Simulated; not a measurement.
Consider the formal exchange of groups at the Sn–C bond: `C[C](F)(Cl)[SnH3]` + CH₃NH₂ → `N[CH2][SnH3]` + `CC(F)Cl`.

Isolated molecules relaxed with PBE0-D4/def2-TZVP; ΔE leaves out vibrations. CCSD(T)/CBS is the MP2 limit (def2-TZVPP, def2-QZVPP) plus CCSD(T) − MP2 in def2-TZVPP, frozen cores. DFT in def2-TZVPP. Elements past krypton have def2 core potentials. For Sn outer-core shells are correlated without core-valence functions, which leaves a few kJ/mol of doubt a bond. One conformer a species, not always the lowest.

`C[C](F)(Cl)[SnH3]`:

```xyz
11

C     0.082   -1.161    0.984
C     0.343    0.262    0.578
F    -0.197    1.096    1.531
Cl    2.114    0.562    0.559
Sn   -0.450    0.847   -1.379
H     0.516   -1.355    1.968
H     0.521   -1.851    0.263
H    -0.996   -1.335    1.032
H    -2.141    0.608   -1.352
H     0.270   -0.156   -2.554
H    -0.062    2.482   -1.630
```

CH₃NH₂:

Z-matrix (Å, degrees):
```
C
N 1 1.453
H 1 1.092 2 109.4
H 1 1.100 2 115.4 3 -121.6
H 1 1.092 2 109.4 3 116.8
H 2 1.012 1 110.6 3 62.6
H 2 1.012 1 110.6 3 -179.3
```

`N[CH2][SnH3]`:

Cartesian coordinates in Å:
```
N 0.727 -1.424 -0.012
C 0.831 0.026 0.054
Sn -1.148 0.880 0.142
H 0.287 -1.720 -0.874
H 1.642 -1.858 0.018
H 1.326 0.306 0.987
H 1.392 0.498 -0.764
H -2.094 0.160 -1.090
H -1.095 2.570 -0.118
H -1.868 0.563 1.657
```

`CC(F)Cl`:

Z-matrix (Å, degrees):
```
C
C 1 1.499
H 1 1.090 2 110.2
H 1 1.092 2 109.1 3 119.8
H 1 1.090 2 110.0 3 -120.4
F 2 1.363 1 110.1 3 -179.0
Cl 2 1.783 1 111.1 3 60.8
H 2 1.091 1 113.3 3 -58.2
```

```csv
species,r2SCAN energy (Eh)
`C[C](F)(Cl)[SnH3]`,-854.18197
CH₃NH₂,-95.83545
`N[CH2][SnH3]`,-311.38640
`CC(F)Cl`,-638.63375
```

Q: Work out ΔE.

A: ΔE = (-311.38640) + (-638.63375) − (-854.18197) − (-95.83545) = -0.00273 Eh = -1.7 kcal/mol. CCSD(T)/CBS gives -1.7 kcal/mol.

Largest T1 diagnostic among the species: 0.012.

The D4 term adds +1.2 kcal/mol with B3LYP and +0.7 kcal/mol with PBE0; it sums over pairs of atoms, weighted by their polarisabilities, and B3LYP, whose exchange is more repulsive, gets the larger term. In def2-TZVPP, CCSD(T) changes the Hartree–Fock value by +2.3 kcal/mol (the triples alone add +0.6 kcal/mol) and MP2 changes it by +2.4 kcal/mol.

B3LYP here is the variant with VWN-RPA as its local correlation; programs differ in this.

Wall times of runs on species here (7 to 11 atoms): PBE0-D4/def2-TZVPP single point (4 runs), 1.1 to 5.5 s each on 2 threads; MP2/def2-QZVPP single point (4 runs), 3.4 to 18 s each on 2 threads, plus one NVIDIA H100 GPU for one of the runs; PBE0-D4/def2-TZVP relaxation (4 runs), 4.4 to 22 s each on 2 threads, plus one NVIDIA H100 GPU for one of the runs; CCSD(T)/def2-TZVPP single point (4 runs), 3.5 s to 1.8 min each on 2 threads, plus one NVIDIA H100 GPU for one of the runs; PBE0-D4/def2-TZVP vibrational analysis (3 runs), 25 s to 2 min each on 2 threads. They ran on AMD EPYC 7R13 or Arm Neoverse V2 (where recorded). Some hosts and some GPUs were shared, and the program was a development build.
